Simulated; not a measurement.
Reactions of CH6AlNO2 (`C[NH][Al]([OH])[OH]`).

Isolated molecules relaxed with PBE0-D4/def2-TZVP; ΔE leaves out vibrations. CCSD(T)/CBS is the MP2 limit (def2-TZVPP, def2-QZVPP) plus CCSD(T) − MP2 in def2-TZVPP, frozen cores. This one scheme is used for every species. Each species was taken in one conformer, which may not be the lowest.

Order these by ΔE at CCSD(T)/CBS, lowest first. (Estimate.)
A. `C[NH][Al]([OH])[OH]` + NH₃ → `[NH2][Al]([OH])[OH]` + CH₃NH₂
B. `C[NH][Al]([OH])[OH]` + `C[SiH2]P` → `CC[SiH2]P` + `[NH2][Al]([OH])[OH]`
C. `C[NH][Al]([OH])[OH]` + `[CH3][Al]([SH])[Cl]` → `C[S][Al]([CH3])[Cl]` + `[NH2][Al]([OH])[OH]`
D. `C[NH][Al]([OH])[OH]` + CH₃OH → `C[O][Al]([OH])[OH]` + CH₃NH₂

D (-11.1 kcal/mol), B (-8.6 kcal/mol), C (-6.5 kcal/mol), A (-0.4 kcal/mol).

Largest T1 diagnostic: 0.012, for `C[O][Al]([OH])[OH]`.

Wall times of runs on species here: PBE0-D4/def2-TZVP vibrational analysis (9 runs), 7.5 s to 2.8 min each. They ran on 2 to 4 threads of AMD EPYC 7R13 or Arm Neoverse V1 (where recorded). Some shared hosts; development build.
